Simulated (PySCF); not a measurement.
# Two-component Hartree-Fock for Mt(84+) (meitnerium, charge +84)

Start: [Ar] 3d7; 3d3/2 filled at m_j = -3/2, -1/2, +1/2, +3/2; 3d5/2 filled at m_j = +1/2, +3/2, +5/2. Calculated with PySCF 2.14 in an even-tempered Gaussian basis (14 s from 36 bohr⁻², ratio 2.8; 13 p from 47 bohr⁻², ratio 2.8; 8 d from 47 bohr⁻², ratio 2.8; 3 f from 160 bohr⁻², ratio 3): generalised Hartree-Fock with the X2C-1e Hamiltonian and a Gaussian nucleus; one run each with spin-orbit coupling (SO) switched off, then screened by Boettger's factors.

```csv
spinor shell,electrons,"ε, spin-free (eV)","ε, screened SO (eV)",weight of nominal j (screened SO),"rms radius, screened SO (bohr)"
1s1/2,2,-185731.5,-185478.4,1.000,0.0114
2s1/2,2,-42934.1,-42849.5,1.000,0.0466
2p1/2,2,-34656.5,-41845.4,1.000,0.0382
2p3/2,4,-34656.5,-32493.4,1.000,0.0500
3s1/2,2,-16004.5,-15979.5,1.000,0.118
3p1/2,2,-13695.8,-15557.0,1.000,0.110
3p3/2,4,-13695.8,-13107.5,1.000,0.132
3d3/2,4,-12297.6,-12551.2,1.000,0.112
3d5/2,3,-12297.6,-12113.8,1.000,0.117
```

```csv
quantity,spin-free,screened SO
E (hartree),-35386.46985,-35686.56440
M_J,9/2,9/2
⟨J²⟩,24.750,24.750
⟨L²⟩,12.000,17.119
⟨S²⟩,3.750,2.664
```

Each row is a mean over spinors that exchange with the open shell spreads, by up to 63.044 eV (3p3/2).

Breit and QED terms are absent; they matter most for the inner s and p1/2 levels.

Densities and radii are taken from the X2C orbitals without a picture-change correction, which distorts them close to the nucleus.

Without spin-orbit coupling the j labels of p, d and f shells carry no meaning; the spin-free column gives the mean over the occupied spinors of each nl shell.

Run times: of two timed runs behind this, the shorter needed 6.2 s of wall time and the longer 12 s, on one thread of Arm Neoverse V1. The hosts were shared with other jobs, which can slow a run. Work shared with other runs, such as the integrals, isn't counted.
